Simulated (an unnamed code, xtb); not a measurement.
One start relaxed at several levels (xtb for GFN2-xTB, else the unnamed code in def2-TZVP; correlated levels with the program's default frozen cores; the unnamed code runs unrestricted): [SiHF]+ (intended: bonds Si1–H2, Si1–F3), all coordinates scaled by 1.25.

```xyz
3

Si     0.3219     0.5499     0.6284
H      0.9586    -1.0792     0.0273
F     -1.2805     0.5293    -0.6557
```
Charge +1, spin multiplicity 2.

Bonds are judged by distance (1.2 times the sum of covalent radii, 1.32 for bridging hydrogen, 1.5 where pieces are held stiffly; atoms across a flat four-ring of two O, N, S or halogen bridges, and doubly bridged s-block atoms, are not joined).

The multiplicity alone is fixed; the levels may sit in different spatial states.

| level | first stationary point | lowering from it (kcal/mol) | final structure | point group | F–Si bonds (Å) | Si–H bonds (Å) | lowest mode (cm⁻¹) | rough cost (core-s, shared machine) |
|---|---|---|---|---|---|---|---|---|
| GFN2-xTB | minimum | 0.0 | same bonds | Cs | 1.566 | 1.463 | 420 | - |
| HF | minimum | 0.0 | same bonds | Cs | 1.515 | 1.485 | 756 | 6 |
| MP2 | minimum | 0.0 | same bonds | Cs | 1.543 | 1.495 | 703 | 20 |
| CCSD(T) | minimum | 0.0 | same bonds | Cs | (withheld) | (withheld) | (withheld) | 200 |

### Question
Estimate the withheld CCSD(T) entries.

### Answer

- CCSD(T), F–Si bonds (Å): 1.541
- CCSD(T), Si–H bonds (Å): 1.510
- CCSD(T), lowest mode (cm⁻¹): 675

GFN2-xTB: This xTB method has no spin polarisation; the multiplicity only sets the occupations.
HF: At the end point <S²> = 0.76.
MP2, CCSD(T): At the end point <S²> of the reference = 0.76.
